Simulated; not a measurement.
Reactions of C4H10S, SMILES `CCSCC`.

Computed with an electronic-structure code on PBE0-D4/def2-TZVP structures; ΔE is electronic, products minus reactants. CBS: MP2 limit from def2 TZ/QZ plus the TZ coupled-cluster correction, frozen cores. This one scheme is used for every species, atoms too. DFT in def2-TZVPP. B3LYP here is the variant with VWN-RPA as its local correlation; programs differ in this. No spin–orbit coupling; open shells (•) take unrestricted orbitals. Spin–orbit coupling would lower the free atoms: a little for C, S. Each species was taken in one conformer, which may not be the lowest.

```csv
reaction,CCSD(T)/CBS(def2) (kJ/mol)
`CCSCC` + `NBN` → `CCNBN` + `CCS`,28
`CCSCC` + H₂ → `CCSC` + CH₄,-65
`CCSCC` + `[OH][Al]([Cl])[Cl]` → `C[O][Al]([Cl])[Cl]` + `CCSC`,?
`CCSCC` → `CSC(C)C`,?
`CCSCC` → `CCCCS`,-3
`CCSCC` → 4 C• + 10 H• + S•,5684
`CCSCC` + H₂S → `CCSCS` + CH₄,9
`CCSCC` → `CC(C)CS`,-9
`CCSCC` + `CC(=N)[SiH3]` → `C/N=C(\C)[SiH3]` + `CCSC`,31
`CCSCC` + NH₃ → `CCSCN` + CH₄,?
```

Problem. Fill in the missing values. (An estimate is asked.)

Solution. The program gave: `CCSCC` + `[OH][Al]([Cl])[Cl]` → `C[O][Al]([Cl])[Cl]` + `CCSC`: +63.4 kJ/mol; `CCSCC` → `CSC(C)C`: -2.3 kJ/mol; `CCSCC` + NH₃ → `CCSCN` + CH₄: +25.2 kJ/mol.

Largest T1 diagnostic: 0.012, for `CC(=N)[SiH3]`.

Wall-clock times of runs on species here: PBE0-D4/def2-TZVP vibrational analysis (13 runs), 0.15 s to 4.7 min each. They ran on 2 to 4 threads of various AMD EPYC, Arm Neoverse and Intel Xeon processors (where recorded). Some shared hosts; development build.
